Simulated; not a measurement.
Program: an electronic-structure code. Geometries: PBE0-D4/def2-TZVP. ΔE: electronic, gas phase. CCSD(T)/CBS adds triple-zeta CCSD(T) − MP2 to the extrapolated MP2 energy (def2 sets, frozen cores). DFT in def2-TZVPP. For Ga outer-core shells are correlated without core-valence functions, which leaves a few kJ/mol of doubt a bond. Scalar relativity is left out up to krypton. Each species was taken in one conformer, which may not be the lowest.

Reaction (isomerisation): `C[CH2][GaH][CH3]` → `C[CH](C)[GaH2]`

`C[CH2][GaH][CH3]`:

Cartesian coordinates in Å:
```
C 1.082 -0.489 -1.322
C -0.424 -0.262 -1.291
Ga -1.176 0.286 0.456
C -0.038 0.520 2.050
H 1.389 -1.270 -0.621
H 1.433 -0.790 -2.314
H 1.633 0.415 -1.046
H -0.719 0.499 -2.023
H -0.960 -1.167 -1.603
H -2.730 0.545 0.581
H 1.015 0.320 1.850
H -0.372 -0.147 2.850
H -0.133 1.540 2.433
```

`C[CH](C)[GaH2]`:

```xyz
13

C     0.783   -0.671   -1.050
C    -0.272    0.099   -0.264
C    -0.994   -0.794    0.740
Ga    0.437    1.763    0.555
H     1.563   -1.068   -0.391
H     0.342   -1.529   -1.571
H     1.278   -0.048   -1.799
H    -1.020    0.473   -0.981
H    -1.459   -1.654    0.243
H    -1.779   -0.259    1.279
H    -0.303   -1.196    1.488
H     1.673    2.505   -0.085
H    -0.249    2.379    1.835
```

```json
{"level": "PBE-D4", "ΔE (kJ/mol)": "41.4", "difference from CCSD(T)/CBS": "-2.4"}
{"level": "r2SCANh-D4", "ΔE (kJ/mol)": "43.0", "difference from CCSD(T)/CBS": "-0.8"}
{"level": "BHLYP-D4", "ΔE (kJ/mol)": "40.2", "difference from CCSD(T)/CBS": "-3.6"}
{"level": "CAM-B3LYP-D4", "ΔE (kJ/mol)": "40.4", "difference from CCSD(T)/CBS": "-3.4"}
{"level": "ωB97X-V", "ΔE (kJ/mol)": "39.5", "difference from CCSD(T)/CBS": "-4.3"}
{"level": "B2PLYP", "ΔE (kJ/mol)": "44.2", "difference from CCSD(T)/CBS": "0.4"}
{"level": "PBE", "ΔE (kJ/mol)": "43.4", "difference from CCSD(T)/CBS": "-0.4"}
{"level": "MP2/def2-TZVPP", "ΔE (kJ/mol)": "44.7", "difference from CCSD(T)/CBS": "0.9"}
{"level": "CCSD/def2-TZVPP", "ΔE (kJ/mol)": "42.4", "difference from CCSD(T)/CBS": "-1.4"}
{"level": "HF/def2-QZVPP", "ΔE (kJ/mol)": "38.0", "difference from CCSD(T)/CBS": "-5.8"}
{"level": "CCSD(T)/CBS", "ΔE (kJ/mol)": "43.8", "difference from CCSD(T)/CBS": "0"}
```

Largest T1 diagnostic among the species: 0.011.

The D4 term adds −3.4 kJ/mol with B3LYP and −1.7 kJ/mol with PBE0; it sums over pairs of atoms, weighted by their polarisabilities, and B3LYP, whose exchange is more repulsive, gets the larger term. From BLYP to BHLYP (50 % exact exchange), in def2-TZVPP and without D4, ΔE moves by −3.7 kJ/mol.

B3LYP here is the variant with VWN-RPA as its local correlation; programs differ in this.

CCSD(T)/CBS has its own doubt, a few kJ/mol and more with outer-core shells, so smaller differences from it don't rank the levels.

Wall times of runs on species here (13 atoms): PBE-D4/def2-TZVPP single point (2 runs), 2.5 to 2.6 s each; BHLYP-D4/def2-TZVPP single point (2 runs), 2.8 to 3.1 s each; B3LYP-D4/def2-TZVPP single point (2 runs), 4.5 to 4.6 s each; wB97X-V/def2-TZVPP single point (2 runs), 7.5 to 8 s each; PBE0-D4/def2-TZVP relaxation (2 runs), 42 s to 1.8 min each; CCSD(T)/def2-TZVPP single point (2 runs), 3.1 to 3.2 min each. They ran on 4 threads of Arm Neoverse V2 (where recorded). Some hosts were shared, and the program was a development build.
